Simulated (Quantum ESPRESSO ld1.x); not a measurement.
Values are calculated unless marked as measured or tabulated.
Input file for ld1.x (Quantum ESPRESSO 7.5):

```
 &input
    zed=86.0,
    iswitch=1,
    rel=0,
    dft='REVPBE',
    config='[Ar] 3d10 4s2',
    verbosity='high',
    prefix='ld1',
    max_out_wfc=37,
    file_charge='ld1.rho',
 /
```

Command: `OMP_NUM_THREADS=1 ld1.x < ld1.in > ld1.out`

Standard output:

```
     Program LD1 v.7.5 starts

     --------------------------- All-electron run ----------------------------

     atomic number is 86.00
     dft =REVPBE   lsd =0 sic =0 latt =0  beta=0.20 tr2=1.0E-14
     Exchange-correlation= REVPBE
                           (   1   4   4   4   0   0   0)
     mesh =2009 r(mesh) = 100.44926 a.u. xmin = -7.00 dx = 0.00800
     1 Ry =  13.60569312 eV

     n l     nl                  e(Ry)          e(Ha)          e(eV)
     1 0     1S 1( 2.00)   -6650.419354272   -3325.209677136 -90483.5648734
     2 0     2S 1( 2.00)   -1325.827365724    -662.913682862 -18038.8002721
     2 1     2P 1( 6.00)   -1288.517329651    -644.258664825 -17531.1713709
     3 0     3S 1( 2.00)    -485.550968541    -242.775484270  -6606.2574735
     3 1     3P 1( 6.00)    -468.306976356    -234.153488178  -6371.6410077
     3 2     3D 1(10.00)    -436.944598360    -218.472299180  -5944.9341170
     4 0     4S 1( 2.00)    -247.596468448    -123.798234224  -3368.7215680

     final scf error:  2.6E-15 reached in  16 iterations

     Etot =  -38764.998452 Ry,  -19382.499226 Ha, -527424.672853 eV

     Ekin =   38761.632339 Ry,   19380.816170 Ha,  527378.874552 eV
     Encl =  -83590.832850 Ry,  -41795.416425 Ha,-1137311.219649 eV
     Eh   =    6597.902286 Ry,    3298.951143 Ha,   89769.033763 eV
     Exc  =    -533.700228 Ry,    -266.850114 Ha,   -7261.361520 eV

     normalization and overlap integrals

     s(1S/1S) =  1.000000  <r> =   0.0176  <r2> =    0.0004  r(max) =   0.0117
     s(1S/2S) = -0.000000
     s(1S/3S) =  0.000000
     s(1S/4S) = -0.000000
     s(2S/2S) =  1.000000  <r> =   0.0737  <r2> =    0.0064  r(max) =   0.0634
     s(2S/3S) = -0.000000
     s(2S/4S) =  0.000000
     s(2P/2P) =  1.000000  <r> =   0.0622  <r2> =    0.0047  r(max) =   0.0491
     s(2P/3P) =  0.000000
     s(3S/3S) =  1.000000  <r> =   0.1805  <r2> =    0.0370  r(max) =   0.1696
     s(3S/4S) =  0.000000
     s(3P/3P) =  1.000000  <r> =   0.1711  <r2> =    0.0337  r(max) =   0.1591
     s(3D/3D) =  1.000000  <r> =   0.1483  <r2> =    0.0255  r(max) =   0.1241
     s(4S/4S) =  1.000000  <r> =   0.3454  <r2> =    0.1338  r(max) =   0.3456

     ------------------------ End of All-electron run ------------------------
```

Run on one thread of a shared host, so times are rough (Intel(R) Xeon(R) Processor @ 2.60GHz): 0.51 s of CPU time, 0.73 s wall, 16 iterations on 2009 mesh points.
